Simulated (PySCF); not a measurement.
Species: C5H7GeNO.
Structure used (GFN2-xTB), in Å, numbered top down from 1:
```xyz
15
C5H7GeNO angstrom
Ge    -2.6710    0.7808   -0.1301
O     -1.2906   -0.0629   -0.8366
C     -0.0380   -0.1917   -0.3600
C      0.8879   -0.9185   -1.1086
C      2.1736   -1.0480   -0.6171
N      2.5814   -0.5220    0.5263
C      1.7020    0.1652    1.2332
C      0.3889    0.3612    0.8431
H     -2.3376    2.2375    0.0156
H     -2.9976    0.1647    1.1996
H     -3.6783    0.4973   -1.1863
H      0.5893   -1.3619   -2.0451
H      2.9210   -1.6040   -1.1677
H      2.0707    0.5793    2.1627
H     -0.3060    0.9309    1.4491
```

The closed-shell ground state was solved at several levels (PySCF, density fitting, gas phase). The calculation is non-relativistic and has no spin–orbit coupling, an omission that weighs most on germanium.

```csv
level,basis functions,HOMO (eV),LUMO (eV),gap (eV),dipole (D)
wB97X-D/def2-SVPD,237,-9.06,1.33,10.39,3.61
B3LYP/pcJ-1 (pcSseg-1 on Ge),300,-6.99,-0.56,6.43,3.52
PBE0/def2-SVPD,237,-7.27,-0.43,6.84,3.57
```

**Question.** Estimate the row for PBE0/pcSseg-1, a basis of 195 functions; the other rows only guide the guess.

**Answer.** HOMO -7.28 eV, LUMO -0.39 eV, gap 6.89 eV, dipole 3.57 D.

**Question.** Over all these levels, which gives the widest orbital gap and which the narrowest?

**Answer.** wB97X-D/def2-SVPD (range-separated hybrid) has the widest, 10.39 eV, and B3LYP/pcJ-1 (pcSseg-1 on Ge) (global hybrid, 20 % exact exchange) the narrowest, 6.43 eV. Functional and basis both differ between the two, so the spread mixes both effects.

**Question.** How far do the dipole and the HOMO energy spread over the levels?

**Answer.** The dipole runs from 3.52 to 3.61 D (mean 3.56 D) and the HOMO from -9.06 to -6.99 eV.

One conformer stands for the species.

Run times: 4 timed runs behind this (inputs of 15 atoms) needed 43 s to 1.7 min of wall time each, on one thread of Arm Neoverse V1 (where recorded). For example: PBE0/pcSseg-1 NMR shielding, 43 s; TDDFT PBE0/def2-SVPD, 68 s; TDDFT wB97X-D/def2-SVPD, 78 s. Each time covers all that its run computed. Some hosts were shared, so the times are rough.
